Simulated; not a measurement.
Q: These are the eigenvalues of the occupied orbitals of an atom or ion with whole-number occupations (hartree). Method: scalar-relativistic Kohn-Sham, SCAN, spin-polarised, spherical densities, finite nucleus; meta-GGA in the generalised Kohn-Sham scheme; Fermi nuclear charge, rms radius of each element as measured or else 0.836 A^(1/3) + 0.57 fm; computed with a radial shooting solver on a logarithmic mesh with Libxc functionals.

| orbital | eigenvalue |
|---|---|
| 1s up | -5397.403 |
| 1s down | -5397.199 |
| 2s up | -1261.307 |
| 2s down | -1261.169 |
| 2p up | -1072.042 |
| 2p down | -1071.830 |
| 3s up | -497.9182 |
| 3s down | -497.2437 |
| 3p up | -443.8001 |
| 3p down | -443.1344 |

Which element is it, and in what charge state? The configuration may be excited. Open shells, if any, are filled with parallel spins first.

A: Z = 99, einsteinium, charge +82: Es82+ in [Ne] 3s2 3p5. The list shows which subshells hold electrons but not how many an open one holds; the 1s level, -5397.4 hartree, gives Z - s = 103.9 by -(Z - s)^2/2, which with screening and relativity narrows Z to a few neighbours, and the depths of the outer levels then fix element, charge and occupations together.

Time and hardware: the calculation behind this took 0.16 s on one thread (processor not recorded).
